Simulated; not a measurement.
Reactions of C₃H₈AlCl (`C[CH]([AlH2])CCl`).

Calculated with an electronic-structure code (gas phase, PBE0-D4/def2-TZVP geometries, no zero-point term in ΔE). CBS: MP2 limit from def2 TZ/QZ plus the TZ coupled-cluster correction, frozen cores. This one scheme is used for every species, atoms too. DFT in def2-TZVPP. B3LYP here is the variant with VWN-RPA as its local correlation; programs differ in this. Open shells (•) are unrestricted, without spin–orbit coupling. Spin–orbit coupling would lower the free atoms: a little for Al, C, Cl. One conformer a species, not always the lowest. Close contacts that the SMILES don't draw, and that count in the energies: Cl···Al 2.57 Å in `O[Si](F)([AlH2])CCl`; O···Al 2.06 Å in `C[CH]([AlH2])OC=O`; Cl···Al 2.50 Å in `[CH3][Al]([CH3])[CH2]Cl`; S···Al 2.50 Å in `[AlH2][O]CS[SiH3]`.

```
                                                                       reaction  CCSD(T)/CBS(def2) (kJ/mol)
`C[CH]([AlH2])CCl` + `O[SiH](F)[AlH2]` → `O[Si](F)([AlH2])CCl` + `C[CH2][AlH2]`                         -55
                                   `C[CH]([AlH2])CCl` → Al• + 3 C• + Cl• + 8 H•                           ?
                      `C[CH]([AlH2])CCl` + `O=CO` → `C[CH]([AlH2])OC=O` + `CCl`                          43
                 `C[CH]([AlH2])CCl` + `C[SiH3]` → `[AlH2][CH2][SiH3]` + `CCCCl`                         -30
                              `C[CH]([AlH2])CCl` + H₂S → `[AlH2][SH]` + `CCCCl`                        -141
                                 `C[CH]([AlH2])CCl` → `[CH3][Al]([CH3])[CH2]Cl`                           ?
                             `C[CH]([AlH2])CCl` + NH₃ → `C[CH]([AlH2])CN` + HCl                          26
               `C[CH]([AlH2])CCl` + `OCS[SiH3]` → `[AlH2][O]CS[SiH3]` + `CCCCl`                           ?
                            `C[CH]([AlH2])CCl` + H–F → `C[CH](F)[AlH2]` + `CCl`                          68
                              `C[CH]([AlH2])CCl` + HCl → `CC(Cl)CCl` + `[AlH3]`                          34
```

Task: Fill in the missing values. (Estimate.)

Result: The calculation gave: `C[CH]([AlH2])CCl` → Al• + 3 C• + Cl• + 8 H•: +4531.5 kJ/mol; `C[CH]([AlH2])CCl` → `[CH3][Al]([CH3])[CH2]Cl`: -107.5 kJ/mol; `C[CH]([AlH2])CCl` + `OCS[SiH3]` → `[AlH2][O]CS[SiH3]` + `CCCCl`: -180.9 kJ/mol.

Largest T1 diagnostic: 0.018, for Al•.

Wall times of runs on species here (2 to 15 atoms): PBE0-D4/def2-TZVPP single point (22 runs), 0.15 to 6 s each; PBE0-D4/def2-TZVP relaxation (22 runs), 0.6 to 78 s each; CCSD(T)/def2-TZVPP single point (22 runs), 0.25 s to 14 min each; PBE0-D4/def2-TZVP vibrational analysis (17 runs), 1.2 s to 4.8 min each. They ran on 2 to 4 threads of various AMD EPYC, Arm Neoverse and Intel Xeon processors (where recorded). Some hosts were shared, and the program was a development build.
